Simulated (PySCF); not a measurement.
Someone meant to run PySCF with BLYP/aug-cc-pVDZ on HOSi (SMILES [OH+]=[Si]), charge +1, singlet, at a GFN2-xTB geometry.

PySCF was given this input:
```python
from pyscf import gto, scf, dft

mol = gto.Mole()
mol.atom = '''
    O    -0.00000000   -0.00000000   -0.88835384
    Si    0.00000000    0.00000000    0.64027396
    H    -0.00000000   -0.00000000   -1.85700467
'''
mol.basis = 'aug-cc-pvdz'
mol.charge = 1
mol.verbose = 5
mol.build()

mf = dft.RKS(mol)
mf.xc = 'blyp'
mf.disp = 'd3-bj'
mf.kernel()
mf.analyze()
```

What the program printed (banner, timings and long lists left out):

```
direct_scf_tol = 1e-13
XC library pyscf.dft.libxc version 7.1.2
    S. Lehtola, C. Steigemann, M. J. T. Oliveira, and M. A. L. Marques,  SoftwareX 7, 1–5 (2018)
XC functionals = blyp
    A. D. Becke,  Phys. Rev. A 38, 3098 (1988)
    C. Lee, W. Yang, and R. G. Parr,  Phys. Rev. B 37, 785 (1988)
    B. Miehlich, A. Savin, H. Stoll, and H. Preuss,  Chem. Phys. Lett. 157, 200 (1989)
radial grids:
    Treutler-Ahlrichs [JCP 102, 346 (1995); DOI:10.1063/1.469408] (M4) radial grids

becke partition: Becke, JCP 88, 2547 (1988); DOI:10.1063/1.454033
pruning grids: <function nwchem_prune>
grids dens level: 3
symmetrized grids: False
atomic radii adjust function: <function treutler_atomic_radii_adjust>
small_rho_cutoff = 0
Set gradient conv threshold to 3.16228e-05
Initial guess from minao.
atom O rad-grids = 75, ang-grids = [ 50  50  50  50  50  50  50  50  50  50  50  50  50  50  50  50  50  50
  50  50  50  50  50  86  86  86  86  86  86  86  86  86 266 266 266 266
 266 266 266 302 302 302 302 302 302 302 302 302 302 302 302 302 302 302
 302 302 302 302 302 266 266 266 266 266 266 266 266 266 266 266 266 266
 266 266 266]
atom Si rad-grids = 80, ang-grids = [ 50  50  50  50  50  50  50  50  50  50  50  50  50  50  50  50  50  50
  50  50  50  50  50  86  86  86  86  86  86  86  86  86  86  86  86  86
 350 350 350 350 350 350 350 350 434 434 434 434 434 434 434 434 434 434
 434 434 434 434 434 434 434 434 350 350 350 350 350 350 350 350 350 350
 350 350 350 350 350 350 350 350]
atom H rad-grids = 50, ang-grids = [ 50  50  50  50  50  50  50  50  50  50  50  50  50  50  50  86  86  86
  86 266 266 266 266 266 302 302 302 302 302 302 302 302 302 302 302 302
 302 266 266 266 266 266 266 266 266 266 266 266 266 266]
tot_boxes 1053, boxes in each direction [ 7  7 11]
Padding 2 grids
tot grids = 43072
nelec by numeric integration = 22.997424202275287
E1 = -595.9293996299621  E2 = 184.35507686608878  Ecoul = 214.10982202341512  Exc = -29.754745157326354
Traceback (most recent call last):
  File "input.py", line 17, in <module>
  File "<string>", line 2, in kernel
  File "site-packages/pyscf/scf/hf.py", line 2099, in scf
  File "site-packages/pyscf/scf/hf.py", line 133, in kernel
  File "site-packages/pyscf/scf/hf.py", line 311, in energy_tot
  File "site-packages/pyscf/scf/dispersion.py", line 256, in check_disp
ValueError: Unknown dispersion version d3-bj.
```

Q: Diagnose this run.

A: The dispersion key is misspelt. The program stops before any SCF cycle: `ValueError: Unknown dispersion version d3-bj.`. Mend: drop it, as the mended run does, or spell it d3bj.
```diff
 mf.xc = 'blyp'
-mf.disp = 'd3-bj'
 mf.kernel()
```
The mended run converges to -365.03597 Eh.
